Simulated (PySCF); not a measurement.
## From orbital energies to the Hartree-Fock energy

System: CH$_{4}$NO (SMILES [NH3+]C=O), charge +1, singlet, geometry from GFN2-xTB. Level: PySCF with HF/def2-SV(P). Sums are taken with unrounded values, so a last digit can differ.

Occupied orbital energies (Eh, each doubly occupied): -20.82805, -15.93108, -11.62865, -1.68086, -1.52355, -1.10910, -1.01960, -1.00851, -0.94547, -0.90694, -0.79583, -0.71600. One-electron energy -375.75007 Eh, nuclear repulsion 76.87972 Eh.

Question: Work out the total energy, and say why twice the sum of orbital energies isn't the electronic energy.

Answer: Twice the sum of the occupied levels is -116.18725 Eh. It holds the one-electron energy once and the electron-electron energy twice, since each pair is counted from both sides: 2Σε = E1 + 2 E2. So E2 = (-116.18725 - (-375.75007))/2 = 129.78141 Eh, and E = E1 + E2 + E_nuc = -169.08894 Eh. PySCF's converged energy is -169.08894 Eh.
